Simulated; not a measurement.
The numbers below are computed, except where a source is named.
Am47+, 48 electrons, occupied as [Kr] 4d10 4f2.

Level of theory: scalar-relativistic Kohn-Sham, SCAN, spin-polarised, spherical densities, finite nucleus; open shells are filled with parallel spins first (spin-orbit coupling, left out, can overturn this in heavy ions); meta-GGA in the generalised Kohn-Sham scheme; Fermi nuclear charge, rms radius 5.9048 fm (a radial shooting solver on a logarithmic mesh with Libxc functionals).

Energy parts (eV):
total: -787267.24
kinetic: 944613.72
electron-nucleus: -1897906.02
Hartree: 177239.25
exchange-correlation: -11214.19

Orbitals (lengths in bohr, moments of r in powers of bohr):
orbital,occ.,eigenvalue (eV),<r^4>,<r^2>,<1/r>,<r>
1s up,1,-127690.3,1.651e-07,0.0002389,130.0,0.01301
1s down,1,-127690.3,1.651e-07,0.0002389,130.0,0.01301
2s up,1,-25957.25,0.00002220,0.003550,30.69,0.05457
2s down,1,-25956.97,0.00002220,0.003550,30.70,0.05457
2p up,3,-21708.72,0.00002089,0.003230,25.17,0.05130
2p down,3,-21708.46,0.00002088,0.003230,25.17,0.05130
3s up,1,-8217.255,0.0007592,0.02247,11.36,0.1401
3s down,1,-8212.734,0.0007578,0.02245,11.36,0.1400
3p up,3,-7036.744,0.0009172,0.02428,9.820,0.1447
3p down,3,-7031.640,0.0009153,0.02426,9.827,0.1446
3d up,5,-6069.979,0.0007032,0.02022,9.057,0.1317
3d down,5,-6065.837,0.0007011,0.02019,9.063,0.1316
4s up,1,-3521.437,0.01232,0.09389,5.254,0.2888
4s down,1,-3514.864,0.01236,0.09404,5.246,0.2891
4p up,3,-3104.895,0.01591,0.1061,4.674,0.3061
4p down,3,-3098.913,0.01596,0.1062,4.667,0.3064
4d up,5,-2722.478,0.01714,0.1081,4.316,0.3074
4d down,5,-2716.182,0.01721,0.1083,4.308,0.3078
4f up,2,-2368.080,0.01328,0.09189,4.047,0.2847

The highest occupied level is 4f up at -2368.1 eV. The spin density at the nucleus is -59.7 e/bohr^3 (1s 0.0, 2s -20.1, 3s -177.5, 4s 137.8). For comparison, the ionisation energy in NIST's Atomic Spectra Database is 2410 eV (theoretical). In exact Kohn-Sham theory the highest level is minus the ionisation energy; the functional's error, spin-orbit coupling or QED terms that a run lacks, the filling of open shells and the uncertainty of a tabulated value can all part the two. The density falls to 0.001 e/bohr^3 at r = 0.89 bohr. Summed over all electrons, <r^2> = 2.510 bohr^2, which gives a Langevin (diamagnetic) susceptibility term of -1.99 x 10^-6 cm^3/mol. Spin moment in Bohr magnetons: 2. The electron density at the nucleus is 8.739e+06 e/bohr^3 (large components only).

Empty levels of this run are not shown, since the potential may be unsettled where no density lies.

Run time: the calculation behind this took 0.17 s of wall time on one thread (processor not recorded).
